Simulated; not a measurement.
Reactions of BClH4O2Si, SMILES `OB(Cl)O[SiH3]`.

Gas-phase electronic energies from the program, PBE0-D4/def2-TZVP geometries. CCSD(T)/CBS adds triple-zeta CCSD(T) − MP2 to the extrapolated MP2 energy (def2 sets, frozen cores). This one scheme is used for every species. Functionals use def2-TZVPP. Each species was taken in one conformer, which may not be the lowest.

| reaction | r2SCAN-D4 (eV) | CCSD(T)/CBS(def2) (eV) |
| --- | --- | --- |
| `OB(Cl)O[SiH3]` + `N[Si](N)(O)O` → `N[Si](N)(O)O[SiH3]` + `OB(O)Cl` | -0.20 | -0.18 |
| `OB(Cl)O[SiH3]` + `NCN[SiH3]` → `NC([SiH3])N[SiH3]` + `OB(O)Cl` | 1.16 | 1.21 |
| `OB(Cl)O[SiH3]` + `[OH][Al]([Cl])[Cl]` → `[SiH3][O][Al]([Cl])[Cl]` + `OB(O)Cl` | -0.19 | -0.19 |
| `OB(Cl)O[SiH3]` + HCl → `OB(Cl)Cl` + silanol | 0.51 | 0.55 |
| `OB(Cl)O[SiH3]` + `SS` → `[SiH3]SS` + `OB(O)Cl` | 0.29 | 0.33 |
| `OB(Cl)O[SiH3]` + H–F → `OB(F)O[SiH3]` + HCl | -0.60 | -0.55 |
| `OB(Cl)O[SiH3]` + `BS` → `BSB(O)Cl` + silanol | 0.94 | 0.93 |
| `OB(Cl)O[SiH3]` + HCl → `[SiH3]OB(Cl)Cl` + H₂O | 0.51 | 0.48 |
| `OB(Cl)O[SiH3]` + H₂ → `[SiH3]OBCl` + H₂O | 1.18 | 1.06 |
| `OB(Cl)O[SiH3]` + NH₃ → `NB(O)Cl` + silanol | 0.20 | 0.22 |

Largest T1 diagnostic: 0.015, for `BS`.

Wall-clock times of runs on species here: PBE0-D4/def2-TZVP vibrational analysis (20 runs), 0.15 s to 4.2 min each. They ran on 2 to 4 threads of various AMD EPYC, Arm Neoverse and Intel Xeon processors (where recorded), plus one NVIDIA H100 GPU for one of the runs. Some shared hosts and GPUs; development build.
